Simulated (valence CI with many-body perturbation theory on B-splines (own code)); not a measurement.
Values are calculated unless marked as measured or tabulated.
## Level structure of Fr³⁶⁺

Level of theory: relativistic CI+MBPT: five valence electrons over a frozen Dirac-Fock core [Kr] 4d10, radial functions for each j: 7 s, 7 p, 7 d, 7 f, 4 g, 2 h, with the one-electron correlation potential Σ1 (screened to all orders), the two-electron term Σ2, the three-electron term Σ3, Breit, model QED; selected single and double excitations, second order for the rest, scaled by the run's own slope (own B-spline code, finite nucleus).

The last digits are not significant, and no measured levels were compared; by estimate large intervals hold to a few tenths of a per cent, small ones and those within an open d or f shell to about a per cent. Among the levels kept, up to 960 cm⁻¹ of a level comes from second order outside the variational space, and about a tenth of that is noise between levels of different J, which matters for small intervals. Only levels of the ground parity were solved; by the run's estimate the other parity begins above the list, which can be wrong where configurations are misplaced.

Levels 1 to 45 of 194, with energies above the lowest level, (4f5/2^5) J=5/2. "Leading %" is the weight of the configuration and term that name the level; weights of strongly mixed levels are sums over their largest components and can fall short. In the jj column 3d3/2^4 stands for four electrons in 3d with j = 3/2.

| No. | Configuration | Term | J | E (cm⁻¹) | Leading % | Leading jj | Second component | g |
| --- | --- | --- | --- | --- | --- | --- | --- | --- |
| 1 | 4f5 | 4G° | 5/2 | 0.0 | 36 | 4f5/2^5 (85 %) | 31 % 4f5 6H° | 0.633 |
| 2 | 4f5 | 6H° | 7/2 | 50117 | 57 | 4f5/2^4 4f7/2 (88 %) | 30 % 4f5 4G° | 0.923 |
| 3 | 4f5 | 6H° | 5/2 | 61926 | 30 | 4f5/2^4 4f7/2 (80 %) | 19 % 4f5 6F° | 0.948 |
| 4 | 4f5 | 6F° | 3/2 | 67013 | 44 | 4f5/2^4 4f7/2 (91 %) | 32 % 4f5 4F° | 0.875 |
| 5 | 4f5 | 6F° | 1/2 | 74952 | 57 | 4f5/2^4 4f7/2 (78 %) | 29 % 4f5 4D° | -0.299 |
| 6 | 4f5 | 6H° | 9/2 | 79402 | 56 | 4f5/2^4 4f7/2 (59 %) | 12 % 4f5 4G° | 1.035 |
| 7 | 4f5 | 2L° | 15/2 | 89713 | 24 | 4f5/2^4 4f7/2 (94 %) | 21 % 4f5 4M° | 1.011 |
| 8 | 4f5 | 6H° | 11/2 | 93571 | 36 | 4f5/2^4 4f7/2 (68 %) | 23 % 4f5 4I° | 1.062 |
| 9 | 4f5 | 6F° | 7/2 | 96735 | 39 | 4f5/2^4 4f7/2 (54 %) | 20 % 4f5 4F° | 1.196 |
| 10 | 4f5 | 4I° | 13/2 | 99964 | 25 | 4f5/2^4 4f7/2 (74 %) | 19 % 4f5 6H° | 1.051 |
| 11 | 4f5 | 6F° | 9/2 | 115480 | 29 | 4f5/2^4 4f7/2 (59 %) | 16 % 4f5 4G° | 1.202 |
| 12 | 4f5 | 6F° | 5/2 | 127640 | 45 | 4f5/2^3 4f7/2^2 (63 %) | 12 % 4f5 4P° | 1.239 |
| 13 | 4f5 | 4G° | 11/2 | 133030 | 27 | 4f5/2^4 4f7/2 (49 %) | 20 % 4f5 6F° | 1.202 |
| 14 | 4f5 | 4I° | 9/2 | 138120 | 37 | 4f5/2^3 4f7/2^2 (75 %) | 18 % 4f5 2H° | 0.969 |
| 15 | 4f5 | 6H° | 5/2 | 139210 | 18 | 4f5/2^3 4f7/2^2 (66 %) | 18 % 4f5 4P° | 1.062 |
| 16 | 4f5 | 4M° | 15/2 | 140970 | 33 | 4f5/2^3 4f7/2^2 (88 %) | 29 % 4f5 6H° | 1.086 |
| 17 | 4f5 | 4F° | 3/2 | 142700 | 53 | 4f5/2^3 4f7/2^2 (86 %) | 32 % 4f5 6F° | 0.718 |
| 18 | 4f5 | 4K° | 11/2 | 145060 | 36 | 4f5/2^3 4f7/2^2 (65 %) | 22 % 4f5 6H° | 1.042 |
| 19 | 4f5 | 6H° | 13/2 | 146210 | 39 | 4f5/2^3 4f7/2^2 (69 %) | 38 % 4f5 4L° | 1.036 |
| 20 | 4f5 | 6P° | 3/2 | 153440 | 37 | 4f5/2^4 4f7/2 (58 %) | 32 % 4f5 4P° | 1.762 |
| 21 | 4f5 | 2P° | 1/2 | 154130 | 62 | 4f5/2^3 4f7/2^2 (76 %) | 29 % 4f5 6F° | 0.332 |
| 22 | 4f5 | 4M° | 17/2 | 157670 | 57 | 4f5/2^3 4f7/2^2 (98 %) | 19 % 4f5 4L° | 1.014 |
| 23 | 4f5 | 4H° | 7/2 | 158820 | 34 | 4f5/2^3 4f7/2^2 (73 %) | 25 % 4f5 6F° | 0.977 |
| 24 | 4f5 | 4G° | 7/2 | 165200 | 32 | 4f5/2^3 4f7/2^2 (64 %) | 28 % 4f5 2G° | 0.972 |
| 25 | 4f5 | 4I° | 9/2 | 173910 | 28 | 4f5/2^3 4f7/2^2 (51 %) | 26 % 4f5 6F° | 1.029 |
| 26 | 4f5 | 4L° | 15/2 | 174750 | 52 | 4f5/2^3 4f7/2^2 (91 %) | 24 % 4f5 4K° | 1.000 |
| 27 | 4f5 | 4G° | 9/2 | 174910 | 32 | 4f5/2^3 4f7/2^2 (85 %) | 30 % 4f5 4H° | 1.039 |
| 28 | 4f5 | 4M° | 19/2 | 177260 | 42 | 4f5/2^3 4f7/2^2 (87 %) | 28 % 4f5 2N° | 1.042 |
| 29 | 4f5 | 4H° | 11/2 | 180850 | 26 | 4f5/2^3 4f7/2^2 (78 %) | 21 % 4f5 4I° | 1.083 |
| 30 | 4f5 | 2N° | 21/2 | 181900 | 45 | 4f5/2^3 4f7/2^2 (93 %) | 32 % 4f5 4M° | 1.052 |
| 31 | 4f5 | 2D° | 5/2 | 181920 | 24 | 4f5/2^3 4f7/2^2 (45 %) | 21 % 4f5 2F° | 1.015 |
| 32 | 4f5 | 4K° | 13/2 | 184510 | 56 | 4f5/2^3 4f7/2^2 (88 %) | 28 % 4f5 2K° | 0.968 |
| 33 | 4f5 | 2M° | 17/2 | 185100 | 45 | 4f5/2^3 4f7/2^2 (94 %) | 28 % 4f5 2L° | 1.008 |
| 34 | 4f5 | 4P° | 3/2 | 188310 | 30 | 4f5/2^3 4f7/2^2 (59 %) | 19 % 4f5 2D° | 1.309 |
| 35 | 4f5 | 4I° | 13/2 | 188950 | 33 | 4f5/2^3 4f7/2^2 (90 %) | 25 % 4f5 2K° | 1.068 |
| 36 | 4f5 | 4F° | 5/2 | 189250 | 47 | 4f5/2^3 4f7/2^2 (74 %) | 27 % 4f5 4G° | 0.939 |
| 37 | 4f5 | 4D° | 7/2 | 191200 | 32 | 4f5/2^3 4f7/2^2 (65 %) | 30 % 4f5 6P° | 1.390 |
| 38 | 4f5 | 4F° | 9/2 | 197260 | 26 | 4f5/2^3 4f7/2^2 (77 %) | 18 % 4f5 2G° | 1.086 |
| 39 | 4f5 | 2I° | 11/2 | 199500 | 26 | 4f5/2^3 4f7/2^2 (44 %) | 22 % 4f5 4K° | 1.042 |
| 40 | 4f5 | 2K° | 15/2 | 201670 | 29 | 4f5/2^3 4f7/2^2 (56 %) | 23 % 4f5 6H° | 1.101 |
| 41 | 4f5 | 4G° | 5/2 | 204460 | 33 | 4f5/2^3 4f7/2^2 (79 %) | 31 % 4f5 6P° | 1.160 |
| 42 | 4f5 | 4G° | 7/2 | 209180 | 39 | 4f5/2^3 4f7/2^2 (70 %) | 18 % 4f5 4H° | 1.028 |
| 43 | 4f5 | 4I° | 11/2 | 210530 | 32 | 4f5/2^3 4f7/2^2 (49 %) | 28 % 4f5 2H° | 1.019 |
| 44 | 4f5 | 2D° | 3/2 | 213590 | 22 | 4f5/2^3 4f7/2^2 (86 %) | 21 % 4f5 2P° | 1.347 |
| 45 | 4f5 | 4I° | 11/2 | 214540 | 33 | 4f5/2^3 4f7/2^2 (60 %) | 23 % 4f5 2I° | 1.037 |

Where two levels of one J and parity lie close, their mixing, g and order are uncertain.

The ionisation energy to 4f4 5I_4 of the next ion comes out as 1516 eV (NIST: 1530 ± 80 eV (theoretical)). All 194 levels together are meant to be complete up to 544440 cm⁻¹.

Run time: the calculation behind this took 6.7 min of wall time on one thread of Intel Xeon at 2.3 GHz. The host was shared with other jobs.
